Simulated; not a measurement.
Species: Fm3+. Configuration: [Hg] 5f(up 5.5, down 5.5) 6p(up 3, down 3) (fractional occupations, a model configuration). All-electron calculation, scalar-relativistic Kohn-Sham, BLYP, spin-polarised, spherical densities, finite nucleus; Fermi nuclear charge, rms radius 5.89 fm (estimated from 0.836 A^(1/3) + 0.57 fm). Program: a radial shooting solver on a logarithmic mesh with Libxc functionals.

Radial electron density D(r) = 4 pi r^2 rho(r):

r (bohr)  D(r) (e/bohr)
0.001859          68.28
0.002165          79.00
0.0025            89.84
0.002887          101.1
0.003334          112.3
0.003882          123.6
0.004483          133.2
0.005177          141.0
0.005979          146.4
0.00696           148.9
0.008039          147.9
0.009284          144.2
0.01072           138.6
0.01248           132.6
0.01441           129.2
0.01665           130.4
0.01923           137.8
0.02238           152.6
0.02585           170.8
0.02985           188.5
0.03448           199.9
0.04014           200.3
0.04635           189.4
0.05353           173.2
0.06182           161.3
0.07197           162.4
0.08312           176.6
0.09599           192.9
0.1109            196.3
0.1291            178.0
0.149             149.2
0.1721            129.0
0.1988            129.4
0.2314            143.0
0.2673            146.4
0.3087            127.5
0.3565            94.65
0.415             65.37
0.4793            53.51
0.5535            52.04
0.6392            50.38
0.7442            43.28
0.8594            33.99
0.9925            25.86
1.146             19.84
1.334             14.81
1.541             10.49
1.78              6.632
2.055             3.638
2.393             1.617
2.763            0.6233
3.192            0.1966
3.686           0.04929
4.291          0.008564
4.955          0.001218

D(r) has 4 maxima, at r = 0.00719, 0.0373, 0.106, 0.255 bohr, and minima at 0.0150, 0.0659, 0.184 bohr, inside which lie 1.81, 10.69, 30.17 electrons.

Time and hardware: the run behind this needed 0.51 s on one thread (processor not recorded).
